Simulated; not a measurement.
## Ligand exchange: BH(CH3)(NH2) + C3H8BF → BH2(NH2) + C4H10BF

Species: BH(CH3)(NH2), singlet; C3H8BF `CCB(C)F`, singlet; BH2(NH2), singlet; C4H10BF `CCB(F)CC`, singlet. The partners trade CH3 for H: B–CH3 and C–H bonds give way to B–H and C–CH3.

Shapes, held fixed at every level: PBE0-D4/def2-TZVP. Flexible molecules stand in one conformer, not always the lowest. Programs: an electronic-structure code. The zero-point and thermal change to 298 K, harmonic and unscaled (PBE0-D4/def2-TZVP), is +0.7 kJ/mol.

(1) Estimate ΔH(298 K) of this reaction.

## Answers

(1) The highest level, CCSD(T)/CBS estimate, gives ΔH(298 K) = +55.0 kJ/mol; the levels span +48.9 to +57.0. The column of differences is taken from that level and isn't an error. No measured value is set beside it here. The CBS estimate extrapolates MP2 from def2-TZVPP and def2-QZVPP and adds CCSD(T) − MP2 in the triple-zeta set, cores frozen.

| level | kind | ΔH(298 K) (kJ/mol) | less CCSD(T)/CBS estimate |
| --- | --- | --- | --- |
| HF/def2-SVP | Hartree–Fock | +52.5 | -2.5 |
| B3LYP-D4/def2-TZVPP | global hybrid | +56.3 | +1.3 |
| BHLYP-D4/def2-TZVPP | global hybrid | +55.7 | +0.7 |
| B2PLYP/def2-TZVPP | double hybrid | +57.0 | +2.0 |
| MP2/def2-TZVPP | perturbation theory | +55.3 | +0.3 |
| CCSD/def2-SVP | coupled cluster or CI | +48.9 | -6.1 |
| CCSD(T)/CBS estimate | coupled cluster or CI | +55.0 | 0.0 |

Cost: 24 of the runs behind this (inputs of 6 to 16 atoms) took 0.35 s to 5.1 min of wall time each (median 3.6 s), on 2 to 4 threads of Intel Xeon 6975P-C or Intel Xeon at 2.6 GHz (where recorded). Of these: BHLYP-D4/def2-TZVPP single point (4 runs), 0.6 to 3.3 s each; PBE0-D4/def2-TZVP vibrational analysis (4 runs), 9 s to 3.4 min each. This isn't a like-for-like benchmark. Some hosts were shared with other jobs. The program was a development build.
